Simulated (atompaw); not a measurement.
## Building the PAW (atompaw) potential for polonium (LDA (PW92), non-relativistic).

atompaw 4.2.0.5 input, output lines left out:

```
Po 84
LDA-PW loggrid 2001 logderivrange -3 5 201
6 6 5 4 0 0
6 0 1.75
6 1 4.25
0 0 0
c
c
c
c
c
v
c
c
c
c
v
c
c
c
c
2
2.45 2.10 2.10 2.00
y
-0.1
n
y
-0.1
n
y
0.3
y
1.55
n
bloechl sinc
bessel
```

**Question.** Does this generation succeed?

**Answer.** No. atompaw 4.2.0.5 stopped with "atompaw: The overlap operator has at least one negative eigenvalue!": the overlap operator built from these waves and projectors is not positive definite.

Time and hardware: the atompaw run behind this lasted 0.62 s of wall time on one thread (processor not recorded).
